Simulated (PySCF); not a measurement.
Someone meant to run CCSD/6-31G in PySCF on C₂H₅O (SMILES C[CH]O), doublet, geometry from GFN2-xTB.

The PySCF input:
```python
from pyscf import gto, scf, cc

mol = gto.Mole()
mol.atom = '''
C     1.19309028   -0.36928823   -0.01550432
C    -0.00932706    0.48045677   -0.15550838
O    -1.20582994   -0.08620026    0.22487613
H    -1.93007401    0.51802160    0.03896304
Hh    -0.03898534    1.28106100   -0.87783908
H     2.07699739    0.24879310    0.13478836
H     1.06534748   -1.03511733    0.83459159
H     1.37077470   -0.99016743   -0.90343665
'''
mol.basis = '6-31g'
mol.spin = 1
mol.verbose = 5
mol.build()

mf = scf.UHF(mol)
mf.kernel()

mycc = cc.CCSD(mf)
mycc.kernel()
print('E(CCSD) = %.10f' % mycc.e_tot)
mf.analyze()
```

Output, abridged:

```
Traceback (most recent call last):
  File "input.py", line 17, in <module>
  File "site-packages/pyscf/gto/mole.py", line 2558, in build
  File "site-packages/pyscf/gto/mole.py", line 394, in format_atom
  File "site-packages/pyscf/gto/mole.py", line 394, in <listcomp>
  File "site-packages/pyscf/gto/mole.py", line 373, in str2atm
  File "site-packages/pyscf/data/elements.py", line 1218, in _atom_symbol
RuntimeError: Unsupported atom symbol HH
```

**Question.** Diagnose this run.

**Answer.** The element symbol of atom 5 was typed as Hh. The program stops before any SCF cycle: `RuntimeError: Unsupported atom symbol HH`. Mend: type H.
```diff
-Hh    -0.03898534    1.28106100   -0.87783908
+    H    -0.03898534    1.28106100   -0.87783908
```
The mended run converges to -153.70695 Eh.
